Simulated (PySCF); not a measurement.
ClGeH₅SSi, SMILES Cl[SiH2][S][GeH3]. Atoms are numbered in the order given.

```xyz
9

Si     1.6844     0.4590    -0.2035
Cl     1.5242     0.1936     1.8591
S      0.2589    -0.7324    -1.2577
Ge    -1.6269    -0.0105    -0.2320
H      3.0278     0.0123    -0.6459
H      1.4848     1.9098    -0.4504
H     -2.7538    -0.2511    -1.2499
H     -1.4739     1.4885     0.0852
H     -1.8616    -0.8217     1.0519
```
Charge 0, spin multiplicity 1.

Geometry optimised at B3LYP-D3(BJ)/def2-SVP. This is a generated structure with no PubChem entry under its InChIKey; it may be hypothetical. One conformer was computed; it need not be the lowest.

Level of theory: PBE/def2-TZVP run with PySCF.

ESP charges are fitted to the potential on shells at 1.4 to 2.0 van der Waals radii. Atomic charges (e):

```json
[
 {"atom": "Si1", "Löwdin": "-0.33", "ESP fit": "0.02", "Mulliken": "0.31", "IAO": "0.68", "meta-Löwdin": "0.58"},
 {"atom": "Cl2", "Löwdin": "0.20", "ESP fit": "-0.10", "Mulliken": "-0.22", "IAO": "-0.31", "meta-Löwdin": "-0.29"},
 {"atom": "S3", "Löwdin": "0.21", "ESP fit": "-0.15", "Mulliken": "-0.30", "IAO": "-0.37", "meta-Löwdin": "-0.35"},
 {"atom": "Ge4", "Löwdin": "0.15", "ESP fit": "0.10", "Mulliken": "0.14", "IAO": "0.39", "meta-Löwdin": "0.30"},
 {"atom": "H5", "Löwdin": "-0.03", "ESP fit": "0.06", "Mulliken": "0.00", "IAO": "-0.10", "meta-Löwdin": "-0.07"},
 {"atom": "H6", "Löwdin": "-0.04", "ESP fit": "0.03", "Mulliken": "-0.01", "IAO": "-0.11", "meta-Löwdin": "-0.08"},
 {"atom": "H7", "Löwdin": "-0.05", "ESP fit": "0.02", "Mulliken": "0.03", "IAO": "-0.05", "meta-Löwdin": "-0.03"},
 {"atom": "H8", "Löwdin": "-0.05", "ESP fit": "0.01", "Mulliken": "0.03", "IAO": "-0.06", "meta-Löwdin": "-0.03"},
 {"atom": "H9", "Löwdin": "-0.05", "ESP fit": "0.01", "Mulliken": "0.03", "IAO": "-0.06", "meta-Löwdin": "-0.03"}
]
```
